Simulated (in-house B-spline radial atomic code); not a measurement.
**BP86 excitations of At VI (At5+)**

Method: BP86. Computed with a B-spline radial code for spherical atoms: linear response of the closed shell [Xe] 4f14 5d10 6s2 with the functional's adiabatic kernel; scalar-relativistic (spin-free one-electron X2C), finite nucleus, no spin-orbit coupling, no double excitations, S, P, D and F terms only; shells from n = 4 respond. Only terms of natural parity with L up to 3 were computed.

Spin-orbit coupling is strong here, so these LS terms don't match observed levels.

Command:
```bash
python run_td.py task.json out
```
Settings (radii: box in bohr, nucleus in fm):
```
Z                        85
electrons                80
configuration            [Xe] 4f14 5d10 6s2
hamiltonian              x2c
method                   b88,p86
box_radius               16.35
rms_radius               5.53912
intervals                70
```

Time taken, with all properties: 2.4 s on 1 thread of Intel(R) Xeon(R) Platinum 8559C (Emerald Rapids) (shared host).

The lowest states, in the order of their Tamm-Dancoff energies; the method's threshold (minus the highest occupied level) is 68.98 eV. Labels give the largest channel, * marks a mixed state, and oscillator strengths are full-response dipole values. Semilocal kernels can invert the small singlet-triplet splittings of Rydberg terms. Energies in eV:

```tsv
state	full response	Tamm-Dancoff	oscillator strength
6s → 6p 3P	15.283	15.358	-
6s → 6p 1P	18.614	19.108	1.67
6s → 6d 3D	34.38	34.40	-
6s → 5f 3F	34.93	34.98	-
6s → 6d 1D	34.97	35.00	-
6s → 5f 1F	36.14	36.15	-
6s → 7s 3S	37.29	37.29	-
6s → 7s 1S	37.80	37.84	-
5d → 6p 3P	40.59	40.62	-
5d → 6p 3F	40.84	40.85	-
5d → 6p 1F	41.32	41.33	-
5d → 6p 1P	42.40	42.49	1.21
6s → 7p 3P	43.01	43.01	-
6s → 7p 1P	?	?	?
6s → 7d 3D	49.89	49.90	-
6s → 7d 1D	50.06	50.07	-
6s → 6f 3F	50.32	50.33	-
6s → 6f 1F	50.38	50.39	-
6s → 8s 3S	50.60	50.60	-
6s → 8s 1S	?	?	-
```

Q: Where does 6s → 7p 1P lie?

A: At 43.30 eV in full response, 43.38 eV in Tamm-Dancoff, oscillator strength 0.0549.

Q: Where does 6s → 8s 1S lie?

A: At 50.70 eV in full response, 50.71 eV in Tamm-Dancoff.

Q: How large is the singlet-triplet splitting of 6s → 6p (P terms) in Tamm-Dancoff?

A: 3.75 eV, from the unrounded values.

Q: What polarisabilities and dispersion coefficient does the method give?

A: Dipole 5.779 bohr³, quadrupole 11.05 bohr⁵, C6 28.88 hartree·bohr⁶ for two such species.
